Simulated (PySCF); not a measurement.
Geometries of 4 isomers of C6H8Ge, from PBE0-D3(BJ)/def2-SVP geometry optimisation, gas phase in PySCF. One conformer each, no zero-point energy, no frequencies.

Problem. Which isomer lies lowest at this level?
A.
```xyz
15
angstrom
C      3.391    0.158   -0.207
C      2.191    0.054   -0.054
C      0.773   -0.021    0.094
C      0.173   -1.029    0.769
C     -1.318   -1.079    0.908
Ge    -1.909    0.535   -0.060
C     -0.073    1.069   -0.531
H      4.455    0.234   -0.333
H      0.788   -1.815    1.219
H     -1.733   -2.005    0.474
H     -1.625   -1.070    1.967
H     -2.631    1.555    0.839
H     -2.787    0.224   -1.285
H      0.089    1.115   -1.620
H      0.199    2.058   -0.129
```
B.
```xyz
15
angstrom
C     -2.834   -2.040    0.322
C     -2.108   -1.085    0.521
Ge    -1.002    0.440    0.819
C     -1.568    1.886   -0.350
C      0.791   -0.047    0.439
C      1.944   -0.355    0.197
C      3.315   -0.733   -0.095
H     -3.468   -2.892    0.149
H     -1.117    0.828    2.302
H     -0.926    2.765   -0.195
H     -1.488    1.565   -1.399
H     -2.611    2.159   -0.139
H      3.970   -0.547    0.771
H      3.711   -0.161   -0.949
H      3.381   -1.803   -0.346
```
C.
```xyz
15
angstrom
C      2.436   -0.676    0.404
C      2.027    0.232   -0.486
Ge     0.228    0.270   -1.208
C     -0.899   -1.197   -0.606
C     -1.917   -0.659    0.095
C     -1.954    0.814    0.248
C     -0.972    1.533   -0.329
H      1.769   -1.464    0.773
H      3.454   -0.672    0.809
H      2.734    1.001   -0.822
H      0.275    0.449   -2.739
H     -0.799   -2.272   -0.771
H     -2.712   -1.262    0.549
H     -2.770    1.269    0.822
H     -0.917    2.621   -0.262
```
D.
```xyz
15
angstrom
C      3.115   -1.397   -0.075
C      2.102   -0.852    0.320
Ge     0.505    0.002    0.914
C     -1.102   -1.022    0.426
C     -1.772   -0.111   -0.566
C     -1.243    1.085   -0.865
C      0.035    1.543   -0.216
H      4.012   -1.878   -0.425
H      0.657    0.309    2.413
H     -0.846   -1.999   -0.015
H     -1.747   -1.227    1.297
H     -2.703   -0.436   -1.045
H     -1.738    1.741   -1.589
H     -0.111    2.464    0.374
H      0.821    1.761   -0.956
```

Solution. C. That is `C=[CH][GeH]1[CH]=CC=[CH]1`, 6.6 kcal/mol below the next.

```
                   SMILES                            atoms numbered as above       E (Eh)  relative (kcal/mol)  relative (kJ/mol)  dipole (D)
C=[CH][GeH]1[CH]=CC=[CH]1  [CH2:1]=[CH:2][GeH:3]1[CH:4]=[CH:5][CH:6]=[CH:7]1  -2309.41869                  0.0                0.0        0.52
C#[C][GeH]1[CH2]C=C[CH2]1   [CH:1]#[C:2][GeH:3]1[CH2:4][CH:5]=[CH:6][CH2:7]1  -2309.40823                  6.6               27.5        0.38
 C#CC1=C[CH2][GeH2][CH2]1   [CH:1]#[C:2][C:3]1=[CH:4][CH2:5][GeH2:6][CH2:7]1  -2309.40611                  7.9               33.0        0.56
 C#[C][Ge@H]([CH3])[C]#CC    [CH:1]#[C:2][Ge@H:3]([CH3:4])[C:5]#[C:6][CH3:7]  -2309.36531                 33.5              140.2        1.20
```

As drawn, the lowest has a C=C bond outside aromatic rings, which the highest lacks; the highest has a C≡C bond, which the lowest lacks.

Run times: 4 timed runs behind this (PBE0-D3(BJ)/def2-SVP geometry optimisation; inputs of 15 atoms) took 84 s to 4.5 min of wall time each, on one thread of various Arm Neoverse and Intel Xeon processors. The hosts were shared with other jobs.
